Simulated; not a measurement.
An input meant for PdSe₂⁻ (charge -1, doublet; scaled by 0.96).

```yaml
crystal:
  periodic: [false, false, false]
  atoms:
    - {symbol: Pd, position_ang: [-1.009902, -0.874231, 0.170233]}
    - {symbol: Se, position_ang: [0.519698, 0.642088, 1.055001]}
    - {symbol: Se, position_ang: [0.490214, 0.232143, -1.225234]}
basis:
  gaussian: {orbitals: def2-TZVPD, fitting: {mean_field: cc-pVTZ-jkfit}}
total_charge: -1
magnetization: {spin_polarized: true, initial_magnetization: 1}
hamiltonian: {xc: {name: HF}}
smearing: {width: 0.1}
```

```sh
$ dft run in.yaml --threads 4 --pin off --events-out ev --progress --plain --max-ram 3916MiB
```

It prints (some lines left out):

```
Error: YAML parse error: error: line 12 column 1: unknown field `smearing`, expected one of crystal, accuracy, basis, kpoints, hamiltonian, magnetization, projection, total_charge, correlation, batch, efield, external_charges, scf, relax, neb, saddle, md, ramp, phonons, dielectric, real_time, elastic, magnetic_configurations, gw, evaluate, workflow, output, checkpoint, execution
10 | magnetization: {spin_polarized: true, initial_magnetization: 1}
11 | hamiltonian: {xc: {name: HF}}
12 | smearing: {width: 0.1}
```

In this input the input holds a key that doesn't belong there. The input was rejected before any iteration.

Timing: the calculation behind this (3 atoms in its input) lasted 0.05 s of wall time on 4 threads of Arm Neoverse V1. The host was shared with other jobs. The program was a development build.
